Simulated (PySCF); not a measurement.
Ligand exchange on a metal centre used in film growth or etching (Hf OH-OCH3). All species are isolated molecules in the gas phase. One relaxed conformer stands for each flexible species; it need not be the lowest.

The numbers are results of PySCF with PBE-D3(BJ)/def2-TZVP // BP86-D3(BJ)/def2-SVP, not measurements. 

```
species                                       coordination number  HOMO–LUMO gap (eV)  HOMO (eV)
--------------------------------------------  -------------------  ------------------  ---------
1 of 4 OH replaced by OCH3 ([Hf(OH)3(OCH3)])                    4                5.64          …
2 of 4 OH replaced by OCH3                                      4                5.46      -6.05
3 of 4 OH replaced by OCH3 ([Hf(OH)(OCH3)3])                    4                   …      -5.99
4 of 4 OH replaced by OCH3 ([Hf(OCH3)4])                        4                   …      -6.00
```

Question: What belongs in the gaps?

Answer: 
- 1 of 4 OH replaced by OCH3 ([Hf(OH)3(OCH3)]), HOMO (eV): -6.24
- 3 of 4 OH replaced by OCH3 ([Hf(OH)(OCH3)3]), HOMO–LUMO gap (eV): 5.43
- 4 of 4 OH replaced by OCH3 ([Hf(OCH3)4]), HOMO–LUMO gap (eV): 5.48
